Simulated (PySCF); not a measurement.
(Me)3Zr-S-SiH3, C₃H₁₂SSiZr (singlet state).
Structure used (PBE0-D3(BJ)/def2-SVP), in Å, numbered top down from 1:
```
atom  x, y, z in Å
Zr1    0.1033    0.5058   -0.0135
C2     0.1239    2.6947   -0.2918
C3    -1.4317    0.0625    1.5082
C4    -0.4962   -0.3638   -1.9503
S5     2.3483   -0.2356    0.6848
Si6    1.6420   -2.2452    0.6957
H7     0.8998    3.0025   -1.0165
H8    -0.8504    3.0539   -0.6732
H9     0.3242    3.2219    0.6590
H10   -2.1880   -0.6463    1.1241
H11   -1.9531    1.0005    1.7790
H12   -1.0100   -0.3648    2.4352
H13    0.2775   -1.0135   -2.3973
H14   -0.6968    0.4579   -2.6641
H15   -1.4219   -0.9609   -1.8546
H16    0.1817   -2.1992    0.3182
H17    1.7444   -2.8656    2.0473
H18    2.3466   -3.0880   -0.3124
```

The closed-shell ground state was solved at several levels (PySCF, density fitting, gas phase). Atoms past krypton carry effective core potentials; spin–orbit coupling is left out.

```csv
level,basis functions,HOMO (eV),LUMO (eV),gap (eV),dipole (D)
PBE0/pcSseg-1 (def2-TZVP on Zr),199,-7.45,-1.50,5.95,1.51
wB97X-D/pcSseg-1 (def2-TZVP on Zr),199,-9.30,0.24,9.54,1.61
```

(1) Estimate the row for wB97X-D/def2-SVPD, a basis of 241 functions; the other rows only guide the guess.

(2) How far do the dipole and the HOMO energy spread over the levels?

Results:

(1) HOMO -9.24 eV, LUMO 0.29 eV, gap 9.53 eV, dipole 1.35 D.

(2) The dipole runs from 1.35 to 1.61 D (mean 1.49 D) and the HOMO from -9.30 to -7.45 eV.

Wall-clock times with 18 atoms in the input: wB97X-D/pcSseg-1 Zr:def2-TZVP NMR shielding, 44 s; PBE0/pcSseg-1 Zr:def2-TZVP NMR shielding, 47 s; TDDFT wB97X-D/def2-SVPD, 78 s. They ran on one thread of Arm Neoverse V1. This isn't a like-for-like benchmark. The hosts were shared with other jobs, which can slow a run.
